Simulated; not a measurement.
Be(CCH)2 (C₄H₂Be). Charge 0, multiplicity 1. Geometry r2SCAN-D4/def2-SVP, basis def2-TZVP.

```tsv
run	HOMO (eV)	LUMO (eV)
A	-7.01	-2.29
B	-9.51	-0.43
C	-10.53	0.60
D	-8.18	-1.45
E	-7.22	-2.55
F	-10.41	0.43
```

Problem. The runs used CAM-B3LYP, LDA (SPW92), PBE, PBE0, ωB97M-V, ωB97X-V. Estimate which is which.

Solution. A PBE (0 % exact exchange); B CAM-B3LYP (range-separated); C ωB97X-V (range-separated); D PBE0 (25 % exact exchange); E LDA (SPW92) (0 % exact exchange); F ωB97M-V (range-separated). Exact exchange lowers occupied and raises empty levels; among semilocal functionals meta-GGAs tend to open the gap a little, and such runs are hard to tell apart. The gap grows from 4.66 eV (LDA (SPW92)) to 11.13 eV (ωB97X-V).

Cost: 6 timed runs behind this (inputs of 7 atoms) needed 0.45 to 2.8 s of wall time each (median 1.1 s), on 4 threads of Arm Neoverse V2. The hosts were shared with other jobs. The program was a development build.
